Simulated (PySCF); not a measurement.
Si(F)(Me)(OH)(NH2) (CH₆FNOSi), SMILES C[Si](N)(O)F. Heavy atoms are numbered as in [CH3:1][Si:2]([NH2:3])([OH:4])[F:5]. Hydrogens are named by the atom that carries them.

Coordinates come from a ωB97X-D3(BJ)/def2-SVP optimisation. The structure was generated by enumeration, and PubChem lists no compound with its InChIKey, so it may never have been made. Other conformers were not sampled.

These are PySCF with PBE/def2-TZVP values and carry that method's errors.

Atomic charges (e), one atom of each kind:

```tsv
atom	Löwdin	Mulliken	meta-Löwdin
C1 (CH3)	-0.44	-0.48	-0.65
Si2	-0.16	?	1.36
N3 (NH2)	-0.21	?	-0.73
O4 (OH)	-0.09	?	-0.74
F5	-0.01	-0.31	-0.51
H on C1	0.14	0.13	0.14
H on N3	0.16	?	0.24
H on O4	0.18	0.31	0.35
```

Q: Fill in the missing entries. (The exact figures need the calculation; the answer reports its results.)

A: 
- Si2, Mulliken: 0.69
- N3 (NH2), Mulliken: -0.58
- O4 (OH), Mulliken: -0.49
- H on N3, Mulliken: 0.23

Computed Mayer and Wiberg (Löwdin basis) orders of the bonds:
| bond | Mayer | Wiberg |
|---|---|---|
| C1–Si2 | 0.99 | 1.18 |
| Si2–N3 | 1.20 | 1.55 |
| Si2–O4 | 1.24 | 1.65 |
| Si2–F5 | 1.11 | 1.64 |
